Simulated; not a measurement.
**Reading a saddle point**

A first-order saddle point of CH10FNSi2Zn, closed shell, PBE0-D4/def2-TZVP, with one imaginary mode of 1067i cm⁻¹:

```tsv
atom	x (Å)	y (Å)	z (Å)
Zn1	0.4905	-0.6478	0.3201
C2	1.1871	-2.4490	-0.5256
N3	-0.4706	0.9055	0.1180
Si4	-1.1956	1.1948	-1.4147
Si5	-0.6030	1.9931	1.4500
H6	1.4867	-2.0769	0.7885
F7	1.5562	-1.4905	1.8230
H8	1.6850	-2.0203	-1.3989
H9	1.8038	-3.3046	-0.2264
H10	0.2231	-2.8708	-0.8190
H11	-0.8759	0.0467	-2.3141
H12	-0.6870	2.4400	-2.0571
H13	-2.6787	1.3147	-1.3270
H14	-0.0178	3.3272	1.1321
H15	-2.0260	2.2169	1.8346
H16	0.1223	1.4211	2.6164
```

Computed with an electronic-structure code (basis: def2-TZVPP and def2-QZVPP); correlated methods freeze the cores. The 3s and 3p shells of Cu and Zn are frozen; filled d shells are correlated. Extrapolation: Hartree–Fock as exp(−7.88 √X), correlation as X^−2.97.

Q: Which contacts change along the imaginary mode, and what lies on either side? (A judgement: the text doesn't fix the answer.)

A: By the calculation: The step is CH₉NSi₂Zn ([CH3][Zn][N]([SiH3])[SiH3]) + HF → ZnSi₂NH₆F ([F][Zn][N]([SiH3])[SiH3]) + CH₄, with the molecules in contact on both sides. Shortening one way: Zn1–F7, C2–H6; lengthening the same way: Zn1–C2, H6–F7.
| pair | one side (Å) | saddle (Å) | other side (Å) |
| --- | --- | --- | --- |
| Zn1–F7 | 2.60 | 2.03 | 1.75 |
| C2–H6 | 2.74 | 1.40 | 1.09 |
| Zn1–C2 | 1.93 | 2.11 | 3.09 |
| H6–F7 | 0.92 | 1.19 | 2.59 |

Q: Which side is lower, and how far does the saddle lie above each? (To be estimated.)

A: By the calculation: The side with Zn1–F7, C2–H6 short is lower by 18.65 kcal/mol; the saddle lies 34.93 kcal/mol above it and 16.28 kcal/mol above the other (CCSD(T) at an estimated basis limit (MP2 extrapolated from triple and quadruple zeta, plus CCSD(T) − MP2 in triple zeta); electronic energies).

The T1 diagnostic stays at or below 0.015.

Labels in which every atom is bracketed show which atoms are joined, not bond orders.

For scale, one of the runs: CCSD(T)/def2-TZVPP, 381 basis functions, launched by `dft run in.yaml --threads 4 --pin off --events-out ev --progress --plain --max-ram 46080MiB --backend cuda --devices 0, --max-vram 37GiB`. The run took 13 s on 4 CPU threads of an AMD EPYC 7R13 and a share of one NVIDIA H100 (shared host), with 0.92 GiB of host memory at its peak.
